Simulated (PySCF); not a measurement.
Isomers of C7H7N, one GFN2-xTB conformer each. Single-point energies are computed at wB97X-D/def2-SVPD (PySCF, gas phase, no added dispersion term), electronic only.

```json
{"SMILES": "C=Cc1ccncc1", "GFN2-xTB relative energy (kcal/mol)": "0.0"}
{"SMILES": "CC(C)=CC#CC#N", "GFN2-xTB relative energy (kcal/mol)": "44.4"}
{"SMILES": "N#CC1=CC=CCC1", "GFN2-xTB relative energy (kcal/mol)": "16.2"}
```

Conformers: `[CH2:1]=[CH:2][c:3]1[cH:4][cH:5][n:6][cH:7][cH:8]1` with C1–C2–C3–C4 0°; `[N:1]#[C:2][C:3]1=[CH:4][CH:5]=[CH:6][CH2:7][CH2:8]1` with C3–C4–C5–C6 15°, C5–C6–C7–C8 -32°, C6–C7–C8–C3 45°, C2–C3–C8–C7 150°.

Question: What does wB97X-D/def2-SVPD give for the same structures?

Answer: 
```
       SMILES  wB97X-D/def2-SVPD E (Eh)  wB97X-D/def2-SVPD (kcal/mol)  GFN2-xTB (kcal/mol)  point group
  C=Cc1ccncc1                -325.34035                           0.0                  0.0           Cs
N#CC1=CC=CCC1                -325.32129                          12.0                 16.2           C1
CC(C)=CC#CC#N                -325.26927                          44.6                 44.4           Cs
```

Both levels put the same isomer lowest; measured from each level's own lowest isomer, the values differ by up to 4.2 kcal/mol (N#CC1=CC=CCC1: 16.2 against 12.0). As drawn, the lowest has an aromatic ring, which the highest lacks; the highest has a C≡N group and a C≡C bond, which the lowest lacks.

Question: Which frontier levels, dipoles and rotational constants go with these structures?

Answer: 
```tsv
SMILES	HOMO (eV, wB97X-D/def2-SVPD)	LUMO (eV)	dipole (D)	A, B, C (MHz)
C=Cc1ccncc1	-9.06	0.08	2.53	5513, 1568, 1221
N#CC1=CC=CCC1	-8.62	-0.30	4.86	5035, 1513, 1200
CC(C)=CC#CC#N	-8.96	-0.22	6.42	8030, 774.8, 712.8
```

Time and hardware: 3 timed runs behind this (TDDFT wB97X-D/def2-SVPD; inputs of 15 atoms) needed 40 to 80 s of wall time each, on one thread of AMD EPYC (where recorded). Some hosts were shared with other jobs, which can slow a run.
